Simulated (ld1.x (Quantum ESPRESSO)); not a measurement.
# Reading a pseudo-wave (americium)

Columns: radius, all-electron u(r) and pseudo u(r) of the 6d shell (level -13.11 eV) of americium in the configuration [Xe] 4f14 5d10 5f7 6s2 6p6 6d0 7s0 7p0; PBEsol, scalar-relativistic, TM scheme, ld1.x (Quantum ESPRESSO) 7.5.

```tsv
r (bohr)	all-electron	pseudo
0.158	-0.0287	-0.0012
0.315	-0.1420	-0.0096
0.473	0.1495	-0.0312
0.630	0.2910	-0.0695
0.788	0.2303	-0.1259
0.945	0.0690	-0.1975
1.102	-0.1139	-0.2798
1.260	-0.2805	-0.3668
1.418	-0.4154	-0.4507
1.575	-0.5165	-0.5248
1.732	-0.5877	-0.5847
1.890	-0.6338	-0.6283
2.047	-0.6591	-0.6547
2.205	-0.6680	-0.6654
2.362	-0.6641	-0.6630
2.520	-0.6504	-0.6500
2.678	-0.6295	-0.6294
2.835	-0.6036	-0.6036
2.992	-0.5745	-0.5745
3.150	-0.5432	-0.5432
3.308	-0.5109	-0.5109
3.465	-0.4784	-0.4784
3.622	-0.4462	-0.4462
3.780	-0.4143	-0.4143
3.938	-0.3834	-0.3834
4.095	-0.3538	-0.3538
```

Q: How many radial nodes do the two functions have?

A: The all-electron 6d function has n − l − 1 = 3 (the table is too coarse to show those close to the nucleus); the pseudo-wave has 0, since the states of the same l below it are removed with the core.

Q: At about which radius was the pseudo-wave matched?

A: 3.15 bohr. The columns agree to 0.0005 from 2.52 bohr on; several derivatives are matched, so the curves merge somewhat inside the radius.

Q: Where does each function peak?

A: Outermost all-electron maximum near 2.21 bohr, pseudo maximum near 2.21 bohr (to the table’s step).

Q: Is the pseudo-wave norm-conserving?

A: Yes: the TM scheme keeps the norm inside the radius equal to the all-electron one, which fixes the energy derivative of the logarithmic derivative at the level.

Time and hardware: the run behind this took 12 s of wall time on one thread (processor not recorded).
